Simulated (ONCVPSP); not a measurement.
## Pm (Z = 61): ONCV pseudisation with BLYP, non-relativistic reference atom.

* Element: Pm (Z = 61)
* Generator: ONCVPSP 4.0.1
* Type: optimised norm-conserving Vanderbilt (ONCV)
* Functional: BLYP
* Relativity: non-relativistic
* Frozen core: [Kr] 4d10 4f4
* Valence charge: 11
* Reference configuration: 5s2 5p6 5d1 6s2
* Partial waves: 5s+6s: rc 2.75 bohr, ncon 5, nbas 8, qcut 5.4 1/bohr, 2 projectors; 5p: rc 2.60 bohr, ncon 4, nbas 7, qcut 4.8 1/bohr, 1 projector; 5d: rc 3.80 bohr, ncon 4, nbas 7, qcut 4.2 1/bohr, 1 projector
* Local potential: polynomial inside 1.90 bohr (lpopt 2, dvloc0 2 Ha)
* Core correction: Teter function, parameters optimised by the program

Q: Estimate the cutoffs (Ha) at which the residual kinetic energy of the hardest occupied pseudo-wave falls to 1 and 0.1 mHa per electron.

A: 9.5 Ha and 11 Ha.

Q: What does a ghost test show?

A: No bound ghost flagged; no localised positive-energy state flagged.

Q: Tests: 5s2 5p6 5d1 6s1; 5s2 5p6 5d1 6s0; 5s2 5p6 5d0 6s0; 5s2 5p6 5d2 6s0. Which has the largest error in its energy relative to the reference configuration, and how large is it?

A: 5s2 5p6 5d0 6s0, with +38 meV (all-electron minus pseudo) on +37.01 eV.

Time and hardware: the ONCVPSP run behind this took 9.1 s on one thread (processor not recorded).
